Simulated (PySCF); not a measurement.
Spectrum to structure. Computed with TDDFT CAM-B3LYP/def2-SVPD, vertical, gas phase, core orbitals frozen in the response (PySCF 2.14.0, density-fitted response routines). Geometries: GFN2-xTB, one conformer each.

```tsv
state	E (eV)	λ (nm)	f
S1	6.17	200.8	0.058
S2	6.69	185.4	0.067
S3	6.84	181.2	0.0046
S4	7.07	175.4	0.026
S5	7.15	173.3	0.136
S6	7.37	168.3	0.018
S7	7.41	167.4	0.291
S8	7.67	161.7	0.0059
```

Triplets computed (Tamm–Dancoff): 4.36, 5.84, 6.52 eV.

Orbital energies (eV): HOMO-3 -11.08, HOMO-2 -10.41, HOMO-1 -9.33, HOMO -8.85, LUMO 0.31, LUMO+1 0.98, LUMO+2 1.07.

Task: Which candidate is it?
A. `C=CC[Si@H](F)S[SiH2]F`
B. `[C@@H]1(C[Si@H](S1)NC)C`
C. `CO[Si]1(O)SCCS1`

Result: A. Its S1, at 6.17 eV, is the highest among the candidates; the nearest of the others has S1 at 5.33 eV. S1 is HOMO-1→LUMO (47%), HOMO→LUMO (44%). Löwdin shares by element: HOMO carbon 66%, sulfur 13% (atoms not listed hold the other 22%); LUMO silicon 40%, sulfur 17%, hydrogen 8% or more (atoms not listed hold the other 36%). At the same level the other candidates give, for their lowest levels:
- `CN[Si@@H]1C[C@H](C)S1`: 5.32 eV (f 0.001); 5.81 eV (f 0.005); 5.91 eV (f 0.015); 6.36 eV (f 0.018); 6.66 eV (f 0.031); T1 4.93 eV; HOMO -7.86, LUMO 0.89 eV
- `CO[Si]1(O)SCCS1`: 5.33 eV (f 0.001); 5.69 eV (f 0.001); 6.19 eV (f 0.005); 6.58 eV (f 0.088); 6.77 eV (f 0.007); T1 4.96 eV; HOMO -8.15, LUMO 0.60 eV

The values belong to the conformer `[CH2:1]=[CH:2][CH2:3][Si@H:4]([F:5])[S:6][SiH2:7][F:8]`: C1–C2–C3–Si4 107°, C2–C3–Si4–F5 -176°, C3–Si4–S6–Si7 168°, Si4–S6–Si7–F8 51°.

Run times: 3 timed runs behind this (TDDFT CAM-B3LYP/def2-SVPD; inputs of 16 to 18 atoms) took 81 s to 3 min of wall time each, on one thread of various Arm Neoverse and Intel Xeon processors. The hosts were shared with other jobs.
